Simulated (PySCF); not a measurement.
H$_{6}$Ga$_{2}$, singlet, at the geometry of the source list. Base run: B3LYP/def2-SVP in PySCF.

PySCF was given this input:
```python
from pyscf import gto, scf, dft

mol = gto.M(
    atom='''
Ga    1.31930000   -0.00000000    0.00000000
Ga   -1.31930000   -0.00000000    0.00000000
H     0.00000000    1.25700000   -0.00000000
H     2.04980000    0.00000000    1.36690000
H     2.04980000    0.00000000   -1.36690000
H     0.00000000   -1.25700000   -0.00000000
H    -2.04980000    0.00000000    1.36690000
H    -2.04980000    0.00000000   -1.36690000
''',
    basis='def2-svp',
    verbose=4,
)

mf = dft.RKS(mol)
mf.xc = 'b3lyp'
mf.kernel()
```

Each row names what was changed in the base input (with any setting that the change needs).

| change | ΔE vs base (mEh) | fitting functions |
|---|---|---|
| base | 0.000 | - |
| auxbasis = cc-pvtz-jkfit | -0.086 | 594 |
| auxbasis = cc-pvqz-jkfit | -0.096 | 742 |
| exchange = seminumerical (SGX) (with mf = sgx.sgx_fit(mf, auxbasis='def2-universal-jfit'); with mf.with_df.dfj = True) | -0.426 | 182 |
| only_dfj = on; auxbasis = def2-universal-jfit | -0.424 | 182 |
| auxbasis = autoaux | 0.011 | 800 |
| auxbasis = cc-pvtz-ri | -16839.1 | 512 |
| auxbasis = even-tempered beta=3.0 | -48.542 | 526 |
| auxbasis = even-tempered beta=2.0 | -0.016 | 784 |
| auxbasis = default (with mf = mf.density_fit()) | -0.099 | 640 |

A fitting set is made for a task (jfit for Coulomb, jkfit for Coulomb and exchange, ri for correlation) and for a family of orbital bases.
